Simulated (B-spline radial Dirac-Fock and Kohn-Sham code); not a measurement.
**Photoemission from Cm at 15000 eV, detector at θ = 45°, φ = 0°**

System: the Cm atom, configuration [Rn] 5f7 6d1 7s2. These are calculated numbers from a radial atomic solver; the model is Dirac-Hartree-Slater photoionisation with a Latter tail; cross sections with all multipoles, angular parameters from the dipole term and its interference with E2. Thresholds are tabulated edges, those marked * orbital energies of the model. For linearly polarised light dσ/dΩ = σ/(4π) [1 + β P₂(cos θ) + (δ + γ cos²θ) sin θ cos φ], with θ from the polarisation vector and φ the angle between the beam and the projection of the electron momentum on the plane normal to the polarisation. The dipole factor is 1 + βP₂ and the non-dipole term is the rest of the bracket. Open shells are filled statistically over j.

```csv
subshell,threshold (eV),σ (kb),β,γ,δ,dipole factor,non-dipole term,dσ/dΩ (kb/sr)
3s,6337.0,2.75,1.80,0.02,-0.010,1.450,0.000,0.318
3p1/2,5937.0,3.92,1.59,0.23,0.001,1.396,+0.082,0.462
3p3/2,4838.0,6.53,1.72,0.41,0.049,1.431,+0.179,0.836
3d3/2,4224.0,3.72,1.33,1.55,0.194,1.333,+0.684,0.597
3d5/2,4009.0,4.53,1.16,1.61,0.217,1.290,+0.724,0.726
4s,1684.0,0.832,1.81,-0.18,-0.010,1.453,-0.071,0.0916
4p1/2,1498.0,1.06,1.63,0.47,-0.003,1.407,+0.166,0.132
4p3/2,1207.0,1.69,1.77,0.67,0.041,1.443,+0.266,0.229
4d3/2,916.0,0.887,1.35,1.73,0.165,1.337,+0.730,0.146
4d5/2,862.0,1.08,1.13,1.73,0.202,1.281,+0.753,0.175
4f5/2,484.0,0.118,0.74,2.00,0.505,1.186,+1.063,0.0211
4f7/2,470.0,0.138,0.70,1.95,0.532,1.175,+1.066,0.0247
5s,383.0,0.229,1.82,-0.20,-0.010,1.454,-0.077,0.0251
5p1/2,313.0,0.269,1.63,0.54,-0.004,1.408,+0.188,0.0341
5p3/2,229.0,0.417,1.78,0.74,0.039,1.445,+0.288,0.0575
5d3/2,124.0,0.185,1.35,1.77,0.159,1.337,+0.739,0.0306
5d5/2,110.0,0.222,1.12,1.75,0.200,1.279,+0.759,0.0361
5f5/2,12.74*,0.00731,0.73,1.99,0.500,1.183,+1.057,0.00130
5f7/2,11.16*,0.00835,0.69,1.94,0.528,1.172,+1.060,0.00148
6s,60.11*,0.0478,1.82,-0.20,-0.010,1.455,-0.078,0.00524
6p1/2,39.05*,0.0477,1.63,0.55,-0.004,1.408,+0.193,0.00608
6p3/2,26.36*,0.0660,1.78,0.75,0.039,1.446,+0.292,0.00913
6d3/2,4.19*,0.00120,1.35,1.78,0.158,1.337,+0.740,0.000198
6d5/2,3.50*,0.00125,1.11,1.75,0.199,1.278,+0.760,0.000202
7s,5.92*,0.00449,1.82,-0.20,-0.010,1.455,-0.078,0.000492
```
